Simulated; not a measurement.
Reaction (ligand exchange at a B–N bond): `C=NB(F)Cl` + NH₃ → `NB(F)Cl` + `C=N`

Program: an electronic-structure code. Geometries: PBE0-D4/def2-TZVP. ΔE: electronic, gas phase. CCSD(T)/CBS adds triple-zeta CCSD(T) − MP2 to the extrapolated MP2 energy (def2 sets, frozen cores). This one scheme is used for every species. DFT in def2-TZVPP. One conformer a species, not always the lowest.

Q: Is it downhill or uphill in electronic energy at CCSD(T)/CBS, and by how much? (Estimate.)

A: The calculation gave: Downhill: ΔE = -48.9 kJ/mol.

Q: What do these levels give: revPBE-D4, r2SCANh-D4, r2SCAN, BHLYP, MP2/def2-SVP, HF/CBS(def2)? (An estimate is asked.)

A: Computed: revPBE-D4 -39.5, r2SCANh-D4 -45.0, r2SCAN -44.1, BHLYP -49.8, MP2/def2-SVP -52.9, HF/CBS(def2) -55.7 kJ/mol.

Largest T1 diagnostic among the species: 0.013.

From PBE to PBE0 (25 % exact exchange), in def2-TZVPP and without D4, ΔE moves by −5.1 kJ/mol. In def2-TZVPP, CCSD(T) changes the Hartree–Fock value by +5.3 kJ/mol (the triples alone add +1.5 kJ/mol) and MP2 changes it by +7.6 kJ/mol. At CCSD(T), def2-SVP lies −5.4 kJ/mol from the extrapolated value and def2-TZVPP −2.0 kJ/mol.

Wall times of runs on species here (4 to 7 atoms): revPBE-D4/def2-TZVPP single point (4 runs), 0.56 to 2 s each; PBE0-D4/def2-TZVP vibrational analysis (4 runs), 7.5 to 99 s each. They ran on 2 threads of AMD EPYC 7R13 or Arm Neoverse V2 (where recorded). Some hosts were shared, and the program was a development build.
